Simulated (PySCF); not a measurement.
Intended: lithium fluoride (FLi), singlet, at a GFN2-xTB geometry (such geometries of metal compounds can be far from the true shape), BHANDHLYP/def2-SVP run with PySCF.

Input for PySCF:
```python
from pyscf import gto, scf, dft

mol = gto.Mole()
mol.atom = '''
    Li   -0.000000   -0.000000   -1.140433
    F     0.000000    0.000000    0.380144
'''
mol.basis = 'def2-svp'
mol.charge = 0
mol.spin = 0
mol.verbose = 4
mol.build()

mf = dft.RKS(mol)
mf.xc = '0.5*HF + 0.5*B88 + LYP'
mf.kernel()
```

It wrote (shortened):

```
[INPUT] spin (= nelec alpha-beta = 2S) = 0
[INPUT] symmetry False subgroup None
[INPUT] Mole.unit = angstrom
[INPUT] Symbol           X                Y                Z      unit          X                Y                Z       unit  Magmom
[INPUT]  1 Li     0.000000000000   0.000000000000  -1.140433000000 AA    0.000000000000   0.000000000000  -2.155106033416 Bohr   0.0
[INPUT]  2 F      0.000000000000   0.000000000000   0.380144000000 AA    0.000000000000   0.000000000000   0.718368047897 Bohr   0.0

nuclear repulsion = 9.39629147017218
number of shells = 11
number of NR pGTOs = 40
number of NR cGTOs = 23
basis = def2-svp
ecp = {}

******** <class 'pyscf.dft.rks.RKS'> ********
method = RKS
initial guess = minao
damping factor = 0
level_shift factor = 0
DIIS = <class 'pyscf.scf.diis.CDIIS'>
diis_start_cycle = 1
diis_space = 8
diis_damp = 0
SCF conv_tol = 1e-09
SCF conv_tol_grad = None
SCF max_cycles = 50
direct_scf = True
direct_scf_tol = 1e-13
XC library pyscf.dft.libxc version 7.1.2
    S. Lehtola, C. Steigemann, M. J. T. Oliveira, and M. A. L. Marques,  SoftwareX 7, 1–5 (2018)
XC functionals = 0.5*HF + 0.5*B88 + LYP
Traceback (most recent call last):
  File "input.py", line 16, in <module>
  File "<string>", line 2, in kernel
  File "site-packages/pyscf/scf/hf.py", line 2089, in scf
  File "site-packages/pyscf/dft/rks.py", line 556, in dump_flags
  File "site-packages/pyscf/dft/rks.py", line 367, in dump_flags
  File "site-packages/pyscf/dft/libxc.py", line 301, in xc_reference
  File "site-packages/pyscf/dft/libxc.py", line 1435, in _get_xc
  File "site-packages/pyscf/dft/libxc.py", line 1426, in _get_system_xc
  File "site-packages/pyscf/dft/libxc.py", line 1279, in __init__
  File "site-packages/pyscf/dft/libxc.py", line 686, in parse_xc
  File "site-packages/pyscf/dft/libxc.py", line 637, in parse_token
KeyError: "LibXCFunctional: name 'LYP' not found."
```

### Question
Why isn't this the intended calculation, and what should change?

### Answer
The text has no comma between exchange and correlation. The program stops before any SCF cycle: `KeyError: "LibXCFunctional: name 'LYP' not found."`. Mend: '0.5*HF + 0.5*B88, LYP'.
```diff
 mf = dft.RKS(mol)
-mf.xc = '0.5*HF + 0.5*B88 + LYP'
+mf.xc = 'bhandhlyp'
 mf.kernel()
```
The mended run converges to -107.29005 Eh.
